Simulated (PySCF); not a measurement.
Isomers of C4H4F3O2P, mass 171.990 u with the commonest isotopes. Computed with PBE0/pcSseg-1 in PySCF (dipole) on a GFN2-xTB geometry, gas phase. One conformer each, none proved a minimum here; rigid rotors.

Problem. Order these by rotational constant C, smallest first.
A. `[CH:1]#[C:2][CH2:3][P@@:4](=[O:5])([OH:6])[C:7]([F:8])([F:9])[F:10]` with C2–C3–P4–O5 68°, C3–P4–O6–H -150°
B. `[CH3:1][C:2]#[C:3][P@:4](=[O:5])([OH:6])[C:7]([F:8])([F:9])[F:10]` with C3–P4–O6–H 134°
C. `[CH:1]#[C:2][P@@:3](=[O:4])([OH:5])[CH2:6][C:7]([F:8])([F:9])[F:10]` with C2–P3–O5–H -139°, C2–P3–C6–C7 172°

Solution. B (685.3 MHz), C (703.9 MHz), A (867.2 MHz).

Problem. Order these by radius of gyration √(Σ m r²/M), largest first.
A. `[CH3:1][C:2]#[C:3][P@:4](=[O:5])([OH:6])[C:7]([F:8])([F:9])[F:10]` with C3–P4–O6–H 134°
B. `[CH:1]#[C:2][P@@:3](=[O:4])([OH:5])[CH2:6][C:7]([F:8])([F:9])[F:10]` with C2–P3–O5–H -139°, C2–P3–C6–C7 172°
C. `[CH:1]#[C:2][CH2:3][P@@:4](=[O:5])([OH:6])[C:7]([F:8])([F:9])[F:10]` with C2–C3–P4–O5 68°, C3–P4–O6–H -150°

Solution. A (2.206 Å), B (2.179 Å), C (2.001 Å).

Problem. Order these by rotational constant A, smallest first.
A. `[CH:1]#[C:2][P@@:3](=[O:4])([OH:5])[CH2:6][C:7]([F:8])([F:9])[F:10]` with C2–P3–O5–H -139°, C2–P3–C6–C7 172°
B. `[CH:1]#[C:2][CH2:3][P@@:4](=[O:5])([OH:6])[C:7]([F:8])([F:9])[F:10]` with C2–C3–P4–O5 68°, C3–P4–O6–H -150°
C. `[CH3:1][C:2]#[C:3][P@:4](=[O:5])([OH:6])[C:7]([F:8])([F:9])[F:10]` with C3–P4–O6–H 134°

Solution. B (1430 MHz), C (1596 MHz), A (2209 MHz).

```
                  SMILES  point group  Ia (u·Å²)  Ib (u·Å²)  Ic (u·Å²)      κ  μa (D)  μb (D)  μc (D)
C#CC[P@@](=O)(O)C(F)(F)F           C1     353.37     441.52     582.74  -0.01    0.68    1.15    2.23
 CC#C[P@](=O)(O)C(F)(F)F           C1     316.72     619.22     737.51  -0.71    3.93    0.30    1.84
C#C[P@@](=O)(O)CC(F)(F)F           C1     228.76     686.80     717.97  -0.96    2.38    2.19    2.35
```

Time and hardware: 3 timed runs behind this (PBE0/pcSseg-1 NMR shielding; inputs of 14 atoms) took 24 to 41 s of wall time each, on one thread of Arm Neoverse V1 or Intel Xeon 6975P-C. The hosts were shared with other jobs.
